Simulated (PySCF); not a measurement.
Calculated NMR parameters of CO[Si@](O)([SiH3])[SiH2][SiH3]

- Formula: CH12O2Si4
- SMILES: CO[Si@](O)([SiH3])[SiH2][SiH3]
- Point group of the computed structure: C1
- Degrees of unsaturation: 0
- Carbon signals: 1
- Proton signals: 6

Bonds (- single, = double, # triple, : aromatic): C1-O2, O2-Si3, Si3-O4, Si3-Si5, Si3-Si6, Si6-Si7. C1 carries H8, H9, H10; O4 carries H11; Si5 carries H12, H13, H14; Si6 carries H15, H16; Si7 carries H17, H18, H19. Stereochemistry as in CO[Si@](O)([SiH3])[SiH2][SiH3]. H16 is pro-R; H15 is pro-S.

- GFN2-xTB geometry
- shieldings: GIAO PBE0/pcSseg-1
- run in PySCF
- equivalent nuclei averaged, single conformer, in vacuum, non-relativistic

Scale: 1H, 13C, 29Si against TMS; 17O against H2O (reference shieldings calculated alike).

| carbon | δC, type | δH (multiplicity) | HMBC from (2–3 bonds) | span of the C tensor (ppm) |
| --- | --- | --- | --- | --- |
| C1 | 52.8, CH3 | 3.86 (s) | – | 81 |

Other nuclei:
| atoms | nucleus | environment | δ (ppm) | σ (ppm) |
| --- | --- | --- | --- | --- |
| H17/H18/H19 | 1H | hydrogen on a silicon bonded to Si | 3.51 | 28.21 |
| H12/H13/H14 | 1H | hydrogen on a silicon bonded to Si | 3.51 | 28.21 |
| H16 | 1H | hydrogen on a silicon bonded to 2 Si | 3.19 | 28.53 |
| H15 | 1H | hydrogen on a silicon bonded to 2 Si | 3.12 | 28.60 |
| H11 | 1H | hydrogen on an oxygen bonded to Si | 2.01 | 29.70 |
| Si3 | 29Si | silicon bonded to 2 O, 2 Si | 19.2 | 329.9 |
| Si7 | 29Si | silicon bonded to Si, 3 H | -115.0 | 464.2 |
| Si5 | 29Si | silicon bonded to Si, 3 H | -122.2 | 471.4 |
| Si6 | 29Si | silicon bonded to 2 Si, 2 H | -127.8 | 477.0 |
| O4 | 17O | oxygen bonded to Si, H | 77.4 | 258.6 |
| O2 | 17O | oxygen bonded to C, Si | 70.4 | 265.7 |

1. δC 52.8: methyl carbon bonded to O; the inductive effect lowers its shielding.
2. δH 3.86: hydrogen on a methyl carbon bonded to O; its carbon carries O, hence the downfield position.
3. δH 3.51, 3.51: hydrogen on a silicon bonded to Si.
4. δH 3.19, 3.12: hydrogen on a silicon bonded to 2 Si.
5. δH 2.01: hydrogen on an oxygen bonded to Si; exchangeable, gas-phase position.

OH and NH positions are those of a molecule without intermolecular hydrogen bonds; in solution they move with solvent, concentration and temperature, and exchange usually removes their couplings. Shifts are as computed. Against solution values, carbons near 30 ppm lie about +3 ppm off and those near 130 ppm about +5 ppm. Of 1211 compounds with measured shifts, 218 miss one by over three times the rms of a fit or turn the order of signals round; such compounds aren't used in these exercises. Experimental scales use liquid or dissolved standards, which lie at an offset from isolated H2O (liquid H2O: subtract about 36 ppm). Multiplicities follow the n + 1 count of equivalent neighbours, as no J values were calculated; m marks all less simple cases, F and P coupling included.

Time and hardware: the PBE0/pcSseg-1 NMR shielding run behind this (19 atoms in its input) took 29 s of wall time on one thread of Intel Xeon 6975P-C, with a peak memory of 0.94 GiB. The host was shared, so the time is rough.
